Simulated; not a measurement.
All-electron atom: S4+ in [Ne] 3s2 (the NIST ground configuration). Method: scalar-relativistic Kohn-Sham, PBEsol, spin-polarised, spherical densities, finite nucleus; Fermi nuclear charge, rms radius 3.2611 fm; computed with a radial shooting solver on a logarithmic mesh with Libxc functionals.

Unscreened Slater integrals over Kohn-Sham orbitals (eV). They are taken over the spin-up orbitals. Empty in this configuration: 3p.

F0(3s,3s): 16.681
F0(3s,2p): 21.992
G1(3s,2p): 1.8412
F0(3s,2s): 21.770
G0(3s,2s): 1.4666
F0(3s,1s): 24.306
G0(3s,1s): 0.77652
F0(3s,3p): 16.082
G1(3s,3p): 10.810
F0(2p,2p): 56.773
F2(2p,2p): 26.285
F0(2p,2s): 53.679
G1(2p,2s): 31.793
F0(2p,1s): 79.368
G1(2p,1s): 11.479
F0(2p,3p): 20.934
F2(2p,3p): 4.0529
G0(2p,3p): 1.6954
G2(2p,3p): 1.7076
F0(2s,2s): 51.637
F0(2s,1s): 72.896
G0(2s,1s): 6.0707
F0(2s,3p): 20.641
G1(2s,3p): 1.3102
F0(1s,1s): 264.09
F0(1s,3p): 23.263
G1(1s,3p): 1.3425
F0(3p,3p): 15.553
F2(3p,3p): 7.9900

Time and hardware: the run behind this needed 0.15 s (wall time) on one thread of Arm Neoverse N1. The host was shared, so the time is rough.
